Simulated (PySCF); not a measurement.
Job file and geometry (Å, from GFN2-xTB) of an NMR shielding run on SMILES [SiH3]CC1=CCCC=C1, C7H12Si, GIAO PBE0/pcSseg-1 NMR shielding, non-relativistic, gas phase (PySCF); density fitting, a coarse starting grid and PySCF grid level 2 are the driver's defaults:

```
{"job": {"kind": "nmr", "xc": "PBE0", "basis": "pcSseg-1"}, "charge": 0, "multiplicity": 1}
Si     2.822950     0.306458     0.532101
C      1.668585    -1.066212    -0.120443
C      0.251857    -0.596817    -0.162064
C     -0.365059    -0.218983    -1.284205
C     -1.798124     0.229462    -1.279397
C     -2.153210     0.927618     0.032416
C     -1.604017     0.170482     1.204878
C     -0.473008    -0.521000     1.100787
H      2.409679     0.702886     1.878999
H      4.192000    -0.213922     0.573044
H      2.746797     1.458532    -0.366948
H      1.746282    -1.943216     0.524956
H      1.989130    -1.367572    -1.118656
H      0.129877    -0.287218    -2.242805
H     -1.988688     0.896708    -2.121979
H     -2.439611    -0.652142    -1.411167
H     -1.720905     1.936504     0.044514
H     -3.235589     1.037042     0.119114
H     -2.132003     0.252436     2.143819
H     -0.052092    -1.040366     1.950001
```

Problem. What does the program print?

Solution. 
```
coarse grid: 16672 points
cycle   1  E = -562.8222904763  dE =  9.560e-01  |g| = 4.190e-01  |ddm| = 4.077e+00
cycle   2  E = -562.8145784282  dE =  7.712e-03  |g| = 4.596e-01  |ddm| = 9.532e-01
cycle   3  E = -562.8714686201  dE = -5.689e-02  |g| = 4.736e-02  |ddm| = 5.649e-01
cycle   4  E = -562.8717654690  dE = -2.968e-04  |g| = 3.305e-02  |ddm| = 8.699e-02
cycle   5  E = -562.8720332461  dE = -2.678e-04  |g| = 8.888e-03  |ddm| = 3.726e-02
cycle   6  E = -562.8720513467  dE = -1.810e-05  |g| = 2.382e-03  |ddm| = 9.105e-03
cycle   7  E = -562.8720527334  dE = -1.387e-06  |g| = 4.559e-04  |ddm| = 2.624e-03
final grid: 154848 points
cycle   8  E = -562.9208377705  dE = -4.175e-05  |g| = 7.973e-03  |ddm| = 4.110e-02
cycle   9  E = -562.9208314838  dE =  6.287e-06  |g| = 9.406e-03  |ddm| = 1.814e-02
cycle  10  E = -562.9208549682  dE = -2.348e-05  |g| = 8.426e-04  |ddm| = 1.038e-02
cycle  11  E = -562.9208550968  dE = -1.285e-07  |g| = 4.230e-04  |ddm| = 1.145e-03
cycle  12  E = -562.9208551412  dE = -4.440e-08  |g| = 6.502e-05  |ddm| = 4.222e-04
cycle  13  E = -562.9208551421  dE = -8.711e-10  |g| = 2.722e-05  |ddm| = 9.134e-05
converged SCF energy = -562.9208551421

GIAO shielding tensors (ppm)
atom      isotropic    diamagn.    paramagn.     s11        s22        s33       span
  0 Si     416.884     879.098    -462.213    375.898    410.008    464.746     88.848
  1 C      165.289     249.887     -84.598    144.744    157.923    193.200     48.456
  2 C       45.729     261.735    -216.006    -71.409     44.762    163.833    235.242
  3 C       61.473     253.287    -191.814    -31.585     70.024    145.980    177.565
  4 C      160.880     247.566     -86.686    149.015    162.177    171.447     22.432
  5 C      160.522     247.670     -87.148    148.557    162.942    170.066     21.509
  6 C       51.628     256.246    -204.618    -53.280     50.003    158.162    211.442
  7 C       52.073     252.813    -200.740    -62.440     67.321    151.340    213.780
  8 H       27.820      29.001      -1.180     24.263     27.196     32.002      7.739
  9 H       27.752      28.163      -0.410     24.539     25.145     33.573      9.034
 10 H       28.061      29.044      -0.983     24.798     26.786     32.600      7.802
 11 H       30.096      30.336      -0.240     26.133     28.375     35.781      9.648
 12 H       29.795      30.968      -1.173     25.707     28.997     34.681      8.974
 13 H       26.018      34.047      -8.029     23.498     25.308     29.248      5.749
 14 H       29.644      29.771      -0.127     25.436     28.079     35.418      9.982
 15 H       29.349      29.567      -0.218     24.648     27.792     35.607     10.959
 16 H       29.449      30.440      -0.991     25.607     27.414     35.326      9.719
 17 H       29.596      29.063       0.533     25.476     27.774     35.538     10.062
 18 H       25.573      31.347      -5.775     23.491     25.707     27.520      4.029
 19 H       25.652      33.262      -7.610     23.344     24.721     28.890      5.546
```

Problem. Turn these shieldings into chemical shifts. References, each an isolated molecule treated in the same way: TMS for 29Si (σref 349.16) and 13C (σref 186.93) and 1H (σref 31.72).

Solution. Averaging equivalent atoms: Si 0: -67.7; C 2: 141.2; C 6: 135.3; C 7: 134.9; C 3: 125.5; C 5: 26.4; C 4: 26.0; C 1: 21.6; H 18: 6.14; H 19: 6.07; H 13: 5.70; H 8/9/10: 3.84; H 14/15: 2.22; H 16/17: 2.19; H 11/12: 1.77 ppm. 

Size and cost of the density-fitted run: 203 basis functions, 31 s wall time on 1 thread of an Arm Neoverse V2, shared host.
